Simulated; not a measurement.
`C[O][In]([F])[F]` + `C[SiH2]F` → `CC[SiH2]F` + `[OH][In]([F])[F]`  (formal exchange of groups at a C–O bond)

Program: an electronic-structure code. Geometries: PBE0-D4/def2-TZVP. ΔE: electronic, gas phase. CBS: MP2 limit from def2 TZ/QZ plus the TZ coupled-cluster correction, frozen cores. This one scheme is used for every species. Functionals use def2-TZVPP. Elements past krypton have def2 core potentials. For In outer-core shells are correlated without core-valence functions, which leaves a few kJ/mol of doubt a bond. Each species was taken in one conformer, which may not be the lowest.

`C[O][In]([F])[F]`:

Z-matrix (Å, degrees):
```
C
O 1 1.414
H 1 1.096 2 112.6
H 1 1.094 2 107.1 3 -118.6
H 1 1.096 2 112.6 3 122.7
In 2 1.954 1 121.6 3 -61.3
F 6 1.924 2 123.3 1 180.0
F 6 1.936 2 121.6 1 -0.0
```

`C[SiH2]F`:

Z-matrix (Å, degrees):
```
C
Si 1 1.853
H 1 1.094 2 110.1
H 1 1.092 2 111.0 3 -119.6
H 1 1.092 2 111.1 3 119.7
F 2 1.604 1 109.4 3 179.8
H 2 1.485 1 111.5 3 61.3
H 2 1.485 1 111.5 3 -61.7
```

`CC[SiH2]F`:

```xyz
11

C    -0.163    0.833   -1.140
C    -0.712   -0.002    0.016
Si    0.602   -0.759    1.091
F     1.528   -1.722    0.200
H     0.458    0.228   -1.805
H    -0.968    1.263   -1.740
H     0.454    1.659   -0.777
H    -1.349    0.610    0.666
H    -1.354   -0.807   -0.359
H     1.490    0.282    1.672
H     0.013   -1.587    2.175
```

`[OH][In]([F])[F]`:

```xyz
5

O    -0.866   -1.008    0.750
In    0.228    0.421   -0.011
F     0.669    2.035    0.936
F     0.945    0.286   -1.803
H    -0.977   -1.733    0.127
```

CCSD(T)/CBS gives -52.3 kJ/mol.

(1) Another level gave -51.3 kJ/mol. Which?
A. BHLYP/def2-TZVPP
B. BLYP/def2-TZVPP
C. MP2/def2-TZVPP
D. ωB97M-V/def2-TZVPP

Largest T1 diagnostic among the species: 0.018.

Answers

(1) D. ωB97M-V -51.3, BHLYP -45.0, MP2/def2-TZVPP -56.1, BLYP -39.2 kJ/mol.

From r2SCAN to r2SCAN0 (25 % exact exchange), in def2-TZVPP and without D4, ΔE moves by −3.1 kJ/mol. In def2-TZVPP, CCSD(T) changes the Hartree–Fock value by −9.5 kJ/mol (the triples alone add −0.3 kJ/mol) and MP2 changes it by −14.7 kJ/mol.

CCSD(T)/CBS has its own doubt, a few kJ/mol and more with outer-core shells, so smaller differences from it don't rank the levels.

Wall times of runs on species here (5 to 11 atoms): PBE0-D4/def2-TZVPP single point (4 runs), 1.2 to 4 s each on 2 to 4 threads; wB97M-V/def2-TZVPP single point (4 runs), 4.8 to 15 s each on 2 to 4 threads; PBE0-D4/def2-TZVP relaxation (4 runs), 9.5 s to 1.8 min each on 2 to 4 threads, plus one NVIDIA H100 GPU for one of the runs; PBE0-D4/def2-TZVP vibrational analysis (4 runs), 32 s to 2.9 min each on 2 to 4 threads, plus one NVIDIA H100 GPU for one of the runs. They ran on AMD EPYC 7R13 or Arm Neoverse V1 (where recorded). Some hosts and some GPUs were shared, so the times are rough. The program was a development build.
